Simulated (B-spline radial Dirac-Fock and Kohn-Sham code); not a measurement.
Electron momentum distribution of Po¹⁸⁺: Compton profiles

System: polonium as Po¹⁸⁺ in the configuration [Kr] 4d10 4f14 5s2 5p4.

Level of theory: the impulse approximation on configuration-average Dirac-Fock orbitals; a radial finite-basis atomic code. pz is in atomic units of momentum; subshell profiles are per electron, for a selection of subshells; open shells are spread over both j values by their weights.

```tsv
pz	J total	J 4p3/2	J 5p1/2	J 5p3/2
0	4.358	0.0915	0.173	0.183
0.2	4.348	0.0915	0.173	0.183
0.28	4.340	0.0915	0.173	0.183
0.39	4.323	0.0915	0.172	0.183
0.54	4.291	0.0914	0.172	0.182
0.76	4.226	0.0914	0.170	0.180
1.1	4.087	0.0910	0.164	0.172
1.5	3.875	0.0900	0.148	0.152
2.1	3.519	0.0865	0.110	0.106
2.9	3.102	0.0773	0.0550	0.0477
4.1	2.657	0.0556	0.0171	0.0167
5.8	2.049	0.0252	0.0136	0.0141
8.1	1.317	0.00789	0.00571	0.00428
11	0.8033	0.00625	0.00143	0.00152
16	0.4119	0.00309	0.00106	0.000932
22	0.2124	0.000617	0.000264	0.000178
31	0.09452	0.000401	7.69e-05	9.82e-05
44	0.03738	0.000218	5.89e-05	5.51e-05
61	0.01498	5.88e-05	2.21e-05	1.49e-05
```

J(0) = 4.358. The 5s1/2 subshell gives the largest part, 12 %.

Mean momentum ⟨p⟩ by subshell (a.u.): 1s1/2 94.3, 2s1/2 33.6, 2p1/2 44.0, 2p3/2 37.2, 3s1/2 16.9, 3p1/2 20.1, 3p3/2 18.1, 3d3/2 21.7, 3d5/2 21.1, 4s1/2 8.89, 4p1/2 9.99, 4p3/2 9.15, 4d3/2 10.2, 4d5/2 9.95, 4f5/2 10.7, 4f7/2 10.6, 5s1/2 4.57, 5p1/2 4.97, 5p3/2 4.66.

Values without a named source are computed, but for edge energies of neutral atoms, which are taken from tables.
